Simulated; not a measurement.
Am I, 95 electrons, occupied as [Rn] 5f7 7s2 (the NIST ground configuration). Calculated with a radial shooting solver on a logarithmic mesh with Libxc functionals: scalar-relativistic Kohn-Sham, PBE, spin-unpolarised, spherical densities, point nucleus.

Radial electron density D(r) = 4 pi r^2 rho(r):

r (bohr)   D(r) (e/bohr)
0.0008759          22.48
0.001036           27.74
0.001226           34.05
0.00145            41.50
0.001715           50.18
0.002045           60.60
0.002419           71.73
0.002862           83.78
0.003386           96.34
0.004005           108.8
0.004738           120.3
0.005604           129.7
0.00663            136.2
0.007842           138.8
0.009277           137.3
0.01097            132.4
0.01298            126.1
0.01536            121.6
0.01817            122.5
0.02149            131.4
0.02542            148.2
0.03031            169.4
0.03586            184.9
0.04242            188.0
0.05018            176.8
0.05936            159.1
0.07021            149.3
0.08306            156.6
0.09825            174.5
0.1162             182.4
0.1375             165.2
0.1626             133.2
0.1924             114.1
0.2276             120.6
0.2692             133.1
0.3185             123.7
0.3767             91.72
0.4492             59.43
0.5314             46.15
0.6286             43.37
0.7436             38.65
0.8797             29.74
1.041              21.31
1.231              15.79
1.456              11.94
1.723              8.408
2.038              5.227
2.41               2.940
2.851              1.658
3.373              1.045
3.99              0.7150
4.72              0.4625
5.583             0.2536
6.658             0.1076
7.876            0.03706
9.316           0.009545
11.02           0.001749
13.04          0.0002188

D(r) has 4 maxima, at r = 0.00803, 0.0404, 0.113, 0.278 bohr, and minima at 0.0164, 0.0713, 0.199 bohr, inside which lie 1.83, 10.80, 30.14 electrons.

The run behind this took 0.22 s of wall time on one thread (processor not recorded).
